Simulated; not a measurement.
Results of a calculation; reference values are marked as such.
All-electron atom: the fermium ion Fm4+ in [Rn] 5f9 7p1 (not the ground configuration).

Code: a radial shooting solver on a logarithmic mesh with Libxc functionals. Model: Dirac Kohn-Sham, PBE, spin-unpolarised, spherical densities, point nucleus; open shells fill j = l - 1/2 first.

Energy parts (eV):
| part | energy |
|---|---|
| total | -950198.44 |
| kinetic | 1232592.65 |
| electron-nucleus | -2512005.81 |
| Hartree | 344434.63 |
| exchange-correlation | -15219.92 |

Orbitals (lengths in bohr, moments of r in powers of bohr):
orbital	occ.	eigenvalue (eV)	<r>	<r^2>
1s1/2	2	-142624.5	0.01196	0.0002039
2s1/2	2	-27563.43	0.04936	0.002964
2p1/2	2	-26631.27	0.03949	0.002003
2p3/2	4	-20775.12	0.05089	0.003160
3s1/2	2	-7179.018	0.1292	0.01928
3p1/2	2	-6758.857	0.1208	0.01718
3p3/2	4	-5379.931	0.1412	0.02321
3d3/2	4	-4744.432	0.1211	0.01723
3d5/2	6	-4480.091	0.1270	0.01880
4s1/2	2	-1956.332	0.2787	0.08790
4p1/2	2	-1763.185	0.2759	0.08685
4p3/2	4	-1388.763	0.3147	0.1125
4d3/2	4	-1091.090	0.3084	0.1096
4d5/2	6	-1024.766	0.3195	0.1173
4f5/2	6	-632.6122	0.3022	0.1061
4f7/2	8	-614.1866	0.3075	0.1097
5s1/2	2	-493.4635	0.5662	0.3586
5p1/2	2	-414.0621	0.5834	0.3824
5p3/2	4	-316.7550	0.6639	0.4947
5d3/2	4	-202.0386	0.7233	0.5935
5d5/2	6	-187.5336	0.7501	0.6382
5f5/2	6	-60.4129	0.9878	1.154
5f7/2	3	-58.1094	1.011	1.209
6s1/2	2	-111.9410	1.210	1.630
6p1/2	2	-86.9256	1.321	1.952
6p3/2	4	-69.1678	1.533	2.624
6d3/2	0	-40.1500	1.976	4.399
6d5/2	0	-38.4677	2.053	4.748
6f5/2	0	-17.9298	3.597	14.49
6f7/2	0	-17.7909	3.635	14.79
7s1/2	0	-36.9581	2.649	7.765
7p1/2	1	-30.2641	2.981	9.848
7p3/2	0	-26.6919	3.341	12.35

The highest occupied level is 7p1/2 at -30.264 eV. The configuration is held as typed, so some empty levels lie below it. Summed over all electrons, <r^2> = 51.55 bohr^2, which gives a Langevin (diamagnetic) susceptibility term of -40.8 x 10^-6 cm^3/mol.

Time and hardware: the run behind this took 0.32 s of wall time on one thread (processor not recorded).
